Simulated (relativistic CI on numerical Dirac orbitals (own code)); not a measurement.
Judd-Ofelt analysis for Bk⁶⁺

Method of calculation: Dirac-Coulomb-Breit CI, orbitals from a KLI potential per configuration, model QED (radiative potential, 1s self-energy scaled to tabulated hydrogen-like ionisation energies), valence Slater integrals scaled by 0.7 (own radial code, finite nucleus).

Configuration 5f5 alone, in intermediate coupling. Take Ω₂ = 3.69, Ω₄ = 5.22, Ω₆ = 3.03 (10⁻²⁰ cm²) and refractive index n = 1.58 as given. A_ED = 64π⁴e²ν³ n(n² + 2)²/[27h(2J + 1)] Σ Ω_λ |U^λ|², in Gaussian units with ν in cm⁻¹, and A_MD is n³ times the free-ion magnetic-dipole rate; a dash marks a rate that is forbidden or under 2 % of the level's free-ion decay.

Emitting level 6H°_11/2 at 15860 cm⁻¹ (radiative decay alone: multiphonon quenching in a host is left out, and the level can lie too high or too low):

| To | ν (cm⁻¹) | U² squared | U⁴ squared | U⁶ squared | Free-ion A(M1) (s⁻¹) |
| --- | --- | --- | --- | --- | --- |
| 6H°_5/2 | 15860 | 0.0000 | 0.0103 | 0.3154 | - |
| 6H°_7/2 | 8773 | 0.0897 | 0.1844 | 0.0696 | - |
| 6F°_5/2 | 5356 | 0.0000 | 0.0330 | 0.1300 | - |
| 6F°_3/2 | 4566 | 0.0000 | 0.2869 | 0.0409 | - |
| 6H°_9/2 | 3519 | 0.2921 | 0.1762 | 0.0001 | 2.98 |
| 6F°_1/2 | 3370 | 0.0000 | 0.0000 | 0.2074 | - |

**Question.** Give the rates, branching ratios and the radiative lifetime.

**Answer.** The rates are:

```tsv
To	λ (nm)	A_ED (s⁻¹)	A_MD (s⁻¹)	β (%)
6H°_5/2	631	862	0	73.9
6H°_7/2	1140	217	0	18.6
6F°_5/2	1867	18.6	0	1.6
6F°_3/2	2190	33	0	2.8
6H°_9/2	2842	18.6	11.8	2.6
6F°_1/2	2968	5.15	0	0.4
```

τ_rad = 8.57e-04 s. Computed level positions enter as ν³, so measured ones would change the rates. For the strongest line (631 nm) and an assumed effective width Δλ = 12 nm (300 cm⁻¹), the Füchtbauer-Ladenburg formula σ = λ⁴A/(8πcn²Δλ) gives a peak emission cross-section of 0.61 × 10⁻²⁰ cm². The line to 6H°_9/2 has a large U² element and is therefore hypersensitive to the surroundings through Ω₂.

Time and hardware: the calculation behind this took 0.14 s of wall time on one thread (processor not recorded).
